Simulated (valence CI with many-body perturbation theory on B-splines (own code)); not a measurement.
**Which ion has this spectrum?**

A relativistic CI+MBPT calculation for an atom or ion with 66 electrons gives these levels (eV):

| J | Parity | E | g |
| --- | --- | --- | --- |
| 2 | even | 0.00 | 1.34 |
| 0 | even | 6.12 |  |
| 1 | even | 103.48 | 1.50 |
| 2 | even | 106.46 | 1.15 |
| 2 | odd | 121.58 | 1.05 |
| 0 | odd | 123.41 |  |
| 1 | odd | 123.86 | 1.13 |
| 3 | odd | 124.23 | 1.10 |
| 4 | odd | 141.19 | 1.26 |
| 2 | odd | 143.43 | 1.25 |
| 3 | odd | 150.74 | 1.20 |
| 1 | odd | 153.14 | 1.05 |
| 2 | odd | 185.74 | 1.48 |
| 1 | odd | 193.99 | 1.18 |

The energies are calculated, and their last digits are not significant.

Problem. Which is it?
A. Cf32+
B. Es33+
C. Fm34+
D. Cm30+

Solution. A. Cf32+, ground level (5s^2 5p1/2^2 5p3/2^2) J=2.

Time and hardware: the calculation behind this took 7 min on one thread of Intel Xeon at 2.3 GHz. The host was shared with other jobs, which can slow a run.
